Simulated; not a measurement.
Compare A (`C[SiH2]C(F)Cl`) with its isomer B (`FCC([SiH3])Cl`).

Gas-phase electronic energies from the program, PBE0-D4/def2-TZVP geometries. CCSD(T)/CBS is the MP2 limit (def2-TZVPP, def2-QZVPP) plus CCSD(T) − MP2 in def2-TZVPP, frozen cores. DFT in def2-TZVPP. B3LYP here is the variant with VWN-RPA as its local correlation; programs differ in this. Each species was taken in one conformer, which may not be the lowest.

**Question.** Which isomer does CCSD(T)/CBS put lower? Give the gap. (Best estimate.)

**Answer.** The calculation gave: A, by 7.9 kcal/mol.

**Question.** Give E(B) − E(A) in kcal/mol with B2PLYP, B3LYP, MP2/def2-TZVPP, r2SCAN-D4, ωB97M-V, HF/def2-TZVPP, B3LYP-D4. (Best estimate.)

**Answer.** The program gave: B2PLYP 8.5, B3LYP 9.1, MP2/def2-TZVPP 7.6, r2SCAN-D4 9.8, ωB97M-V 8.8, HF/def2-TZVPP 6.2, B3LYP-D4 8.8. None reverses the order clearly.

Largest T1 diagnostic: 0.011.

In def2-TZVPP, CCSD(T) changes the Hartree–Fock value by +1.2 kcal/mol (the triples alone add +0.2 kcal/mol) and MP2 changes it by +1.4 kcal/mol. From PBE to PBE0 (25 % exact exchange), in def2-TZVPP and without D4, E(B) − E(A) moves by −0.9 kcal/mol.

Wall times of runs on species here (11 atoms): PBE0-D4/def2-TZVPP single point (2 runs), 2.6 to 2.8 s each; r2SCAN-D4/def2-TZVPP single point (2 runs), 4.4 s each; MP2/def2-QZVPP single point (2 runs), 18 to 20 s each; CCSD(T)/def2-TZVPP single point (2 runs), 2.3 to 2.5 min each. They ran on 4 threads of Arm Neoverse V2. The hosts were shared, and the program was a development build.
